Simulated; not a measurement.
The numbers below are computed, except where a source is named.
Se III, configuration [Ne] 3s2 3p5 3d10 4s2 4p3 (not the ground configuration).

Code: a radial shooting solver on a logarithmic mesh with Libxc functionals. Model: scalar-relativistic Kohn-Sham, r2SCAN, spin-polarised, spherical densities, finite nucleus; open shells are filled with parallel spins first; meta-GGA in the generalised Kohn-Sham scheme; Fermi nuclear charge, rms radius 4.14 fm.

Energy parts (hartree):
total: -2423.47498
kinetic: 2473.16705
electron-nucleus: -5803.77136
Hartree: 993.80379
exchange-correlation: -86.67446

Orbitals (lengths in bohr, moments of r in powers of bohr; <r^-3> diverges for s and p1/2):
1s up: occ. 1; eigenvalue (hartree) -462.4197; <r^2> 0.002618; <1/r> 34.56; <r^4> 0.00001767
1s down: occ. 1; eigenvalue (hartree) -462.3632; <r^2> 0.002617; <1/r> 34.56; <r^4> 0.00001767
2s up: occ. 1; eigenvalue (hartree) -61.03808; <r^2> 0.04516; <1/r> 7.652; <r^4> 0.003537
2s down: occ. 1; eigenvalue (hartree) -61.02440; <r^2> 0.04515; <1/r> 7.650; <r^4> 0.003531
2p up: occ. 3; eigenvalue (hartree) -53.81521; <r^2> 0.03581; <r^-3> 1230; <1/r> 7.480; <r^4> 0.002579
2p down: occ. 3; eigenvalue (hartree) -53.76942; <r^2> 0.03582; <r^-3> 1228; <1/r> 7.476; <r^4> 0.002578
3s up: occ. 1; eigenvalue (hartree) -9.43381; <r^2> 0.3703; <1/r> 2.518; <r^4> 0.2173
3s down: occ. 1; eigenvalue (hartree) -9.32809; <r^2> 0.3717; <1/r> 2.510; <r^4> 0.2185
3p up: occ. 3; eigenvalue (hartree) -7.13030; <r^2> 0.3950; <r^-3> 178.7; <1/r> 2.366; <r^4> 0.2636
3p down: occ. 2; eigenvalue (hartree) -7.02421; <r^2> 0.3965; <r^-3> 177.7; <1/r> 2.360; <r^4> 0.2646
3d up: occ. 5; eigenvalue (hartree) -3.33325; <r^2> 0.4562; <r^-3> 20.94; <1/r> 2.083; <r^4> 0.4492
3d down: occ. 5; eigenvalue (hartree) -3.24020; <r^2> 0.4541; <r^-3> 20.99; <1/r> 2.084; <r^4> 0.4400
4s up: occ. 1; eigenvalue (hartree) -1.59238; <r^2> 3.002; <1/r> 0.8121; <r^4> 13.74
4s down: occ. 1; eigenvalue (hartree) -1.42754; <r^2> 3.014; <1/r> 0.8161; <r^4> 14.04
4p up: occ. 3; eigenvalue (hartree) -1.09120; <r^2> 3.951; <r^-3> 17.76; <1/r> 0.7007; <r^4> 24.43
4p down: occ. 0; eigenvalue (hartree) -0.92576; <r^2> 3.975; <r^-3> 18.05; <1/r> 0.7025; <r^4> 25.01

The highest occupied level is 4p up at -29.693 eV. Spin moment in Bohr magnetons: 4.

Cost: the calculation behind this took 0.16 s (wall time) on one thread (processor not recorded).
